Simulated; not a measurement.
Values are calculated unless marked as measured or tabulated.
Question: All-electron atom: Ac+ in [Rn] 7s2. Code: a radial shooting solver on a logarithmic mesh with Libxc functionals. Model: Dirac Kohn-Sham, PBE, spin-unpolarised, spherical densities, point nucleus. Some entries of the table are withheld. Estimate them.

| orbital | occ. | eigenvalue (eV) | <1/r> (bohr^-1) |
|---|---|---|---|
| 1s1/2 | 2 | -106898.2 | 116.1 |
| 2s1/2 | 2 | -19718.04 | 29.12 |
| 2p1/2 | 2 | -18988.44 | (1) |
| 2p3/2 | 4 | -15737.01 | (2) |
| 3s1/2 | 2 | -4921.089 | 10.62 |
| 3p1/2 | 2 | -4590.878 | 10.52 |
| 3p3/2 | 4 | -3848.401 | 8.649 |
| 3d3/2 | 4 | -3321.074 | 8.552 |
| 3d5/2 | 6 | -3167.992 | 8.163 |
| 4s1/2 | 2 | -1227.802 | 4.541 |
| 4p1/2 | 2 | -1080.787 | (3) |
| 4p3/2 | 4 | -890.6008 | (4) |
| 4d3/2 | 4 | -655.1464 | 3.600 |
| 4d5/2 | 6 | -619.9103 | 3.464 |
| 4f5/2 | 6 | -311.4016 | 3.180 |
| 4f7/2 | 8 | -302.5273 | 3.129 |
| 5s1/2 | 2 | -268.6712 | 1.982 |
| 5p1/2 | 2 | -213.4275 | 1.868 |
| 5p3/2 | 4 | -170.7853 | 1.633 |
| 5d3/2 | 4 | -90.4715 | 1.402 |
| 5d5/2 | 6 | -84.3018 | 1.353 |
| 6s1/2 | 2 | -47.3991 | 0.8272 |
| 6p1/2 | 2 | (5) | 0.7277 |
| 6p3/2 | 4 | (6) | 0.6347 |
| 7s1/2 | 2 | -9.2582 | 0.3196 |

Answer: 
(1) 2p1/2 <1/r> (bohr^-1): 29.01
(2) 2p3/2 <1/r> (bohr^-1): 21.93
(3) 4p1/2 <1/r> (bohr^-1): 4.427
(4) 4p3/2 <1/r> (bohr^-1): 3.785
(5) 6p1/2 eigenvalue (eV): -32.0351
(6) 6p3/2 eigenvalue (eV): -25.2079

Timing: the calculation behind this took 0.27 s of wall time on one thread (processor not recorded).
